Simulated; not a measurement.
Polarisability of the dubnium ion Db5+, [Rn] 5f14, at imaginary frequency. All-electron calculation, scalar-relativistic Kohn-Sham, LB94 model potential, spin-polarised, spherical densities, finite nucleus; Fermi nuclear charge, rms radius 5.96 fm (estimated from 0.836 A^(1/3) + 0.57 fm). Program: a radial shooting solver on a logarithmic mesh with Libxc functionals. Response by self-consistent Sternheimer equations with the Hartree and adiabatic LDA kernel, the relativistic mass of each level held fixed and spin-orbit coupling left out.

w (hartree),alpha1(iw) (bohr^3),alpha2(iw) (bohr^5)
0.00266,3.588,5.114
0.0143,3.588,5.114
0.0360,3.587,5.113
0.0697,3.583,5.111
0.118,3.573,5.104
0.186,3.552,5.089
0.280,3.508,5.057
0.413,3.420,4.991
0.605,3.253,4.857
0.892,2.953,4.593
1.35,2.469,4.090
2.12,1.804,3.226
3.59,1.082,2.034
6.94,0.4720,0.8835
17.5,0.1133,0.1996

Static values: alpha1 = 3.588 bohr^3 (0.5317 angstrom^3; uncoupled 7.122), alpha2 = 5.114 bohr^5, alpha3 = 26.05 bohr^7. C6 = 21.38, C8 = 173.4, triple-dipole C9 = 53.93 atomic units. One-pole (London) frequency 4 C6 / (3 alpha1^2) = 2.214 hartree, against 3.186 for minus the highest occupied eigenvalue.

Run time: the calculation behind this needed 2.4 s of wall time on one thread (processor not recorded).
